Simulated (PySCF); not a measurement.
Geometries of 2 isomers of C6HMoNO5 (singlet state), from PBE0-D3(BJ)/def2-SVP geometry optimisation, gas phase, def2 core potentials past Kr (PySCF). One conformer each, no zero-point energy, no frequencies.

**Question.** Which isomer lies lower at this level?
A.
```xyz
14
angstrom
Mo     0.001   -0.001   -0.312
N     -0.003   -0.009    1.840
C     -0.010   -0.014    2.994
H     -0.017   -0.019    4.073
C      0.001    0.005   -2.306
O      0.000    0.009   -3.455
C      2.048   -0.017   -0.331
O      3.191   -0.026   -0.373
C     -2.047    0.013   -0.334
O     -3.190    0.021   -0.377
C      0.016    2.046   -0.321
O      0.024    3.190   -0.351
C     -0.013   -2.049   -0.332
O     -0.021   -3.192   -0.370
```
B.
```xyz
14
angstrom
Mo    -0.002   -0.002   -0.320
C      0.001   -0.008    1.774
N      0.003   -0.012    2.947
H      0.007   -0.015    3.948
C     -0.004    0.003   -2.357
O     -0.004    0.005   -3.501
C      2.045   -0.016   -0.311
O      3.189   -0.023   -0.303
C     -2.050    0.012   -0.305
O     -3.193    0.021   -0.295
C      0.012    2.046   -0.305
O      0.019    3.189   -0.297
C     -0.017   -2.050   -0.317
O     -0.025   -3.193   -0.315
```

**Answer.** B. That is Mo(CNH)(CO)5 (`[NH+]#[C-]->[Mo](<-[C-]#[O+])(<-[C-]#[O+])(<-[C-]#[O+])(<-[C-]#[O+])<-[C-]#[O+]`), 2.8 kcal/mol below the other.

```
                                                                         SMILES  atoms numbered as above      E (Eh)  relative (kcal/mol)  relative (kJ/mol)  dipole (D)
[NH+]#[C-]->[Mo](<-[C-]#[O+])(<-[C-]#[O+])(<-[C-]#[O+])(<-[C-]#[O+])<-[C-]#[O+]                        –  -727.20471                  0.0                0.0        4.67
     C#[N]->[Mo](<-[C-]#[O+])(<-[C-]#[O+])(<-[C-]#[O+])(<-[C-]#[O+])<-[C-]#[O+]                        –  -727.20026                  2.8               11.7        5.84
```

Of two timed runs behind this (PBE0-D3(BJ)/def2-SVP geometry optimisation; inputs of 14 atoms), the shorter took 11 min of wall time and the longer 14 min, on one thread of AMD EPYC. The hosts were shared with other jobs.
